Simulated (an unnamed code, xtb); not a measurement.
**Relative energy of two isomers of C4H10BNO2**

Structure X is `CNB1OCCCO1`, a singlet and structure Y is `C=CCN(C)B(O)O`, a singlet. Both are isolated molecules in the gas phase, relaxed with B3LYP/def2-SVP; each stands in its lowest conformer found.

Quicker runs give these differences E(Y) − E(X): GFN2-xTB +84.9 kJ/mol; HF/STO-3G +235.7 kJ/mol (at GFN2-xTB geometries); r2SCAN-D4/def2-SVP +48.7 kJ/mol (at GFN2-xTB geometries).

**Question.** Estimate E(Y) − E(X) at the level CCSD(T)/def2-SVP + ΔMP2/def2-TZVPP.

**Answer.** Calculated at CCSD(T)/def2-SVP + ΔMP2/def2-TZVPP: E(Y) − E(X) = +16.5 kJ/mol, so structure X lies lower.

The same difference at several levels:

```csv
level,geometry,E(Y) − E(X) (kJ/mol),departure from the last row (kJ/mol),"job, with rough time for the two"
GFN2-xTB,GFN2-xTB,+84.9,+68.3,optimisation
HF/STO-3G,GFN2-xTB,+235.7,+219.2,"single point, 0.44 s"
r2SCAN-D4/def2-SVP,GFN2-xTB,+48.7,+32.2,"single point, 4.7 s"
B3LYP/def2-SVP,B3LYP/def2-SVP,+42.5,+26.0,"optimisation, 86 s"
HF/def2-SVP,B3LYP/def2-SVP,+45.5,+29.0,part of the CCSD(T) run
MP2/def2-SVP,B3LYP/def2-SVP,+26.9,+10.4,part of the CCSD(T) run
CCSD(T)/def2-SVP,B3LYP/def2-SVP,+28.6,+12.1,single point
CCSD(T)/def2-SVP + ΔMP2/def2-TZVPP,B3LYP/def2-SVP,+16.5,,"single point, 2.6 min"
```

As drawn, Y has 1 C=C, 1 C–N, 2 O–H in place of 2 C–O, 1 C–C, 1 C–H, 1 N–H. Structure X has a 6-membered ring, Y no ring.

None of the levels shown reverses the order. The largest departure from CCSD(T)/def2-SVP + ΔMP2/def2-TZVPP is that of HF/STO-3G, 219.2 kJ/mol. The last row adds to CCSD(T) the change of the MP2 difference between the two basis sets, here −12.1 kJ/mol.

With thermal terms from frequencies at re-optimised GFN2-xTB minima (ideal gas, soft modes damped towards free rotors, one conformer each, 298.15 K, 1 atm): the zero-point term adds −10.0 kJ/mol; ΔH is +10.2 and ΔG +1.9 kJ/mol. In free energy the two are nearly level.

The correlated steps freeze 8 core orbitals. Run with the unnamed code, xtb 6.7.1; the last row on 4 threads of Arm Neoverse V1 on a shared host.
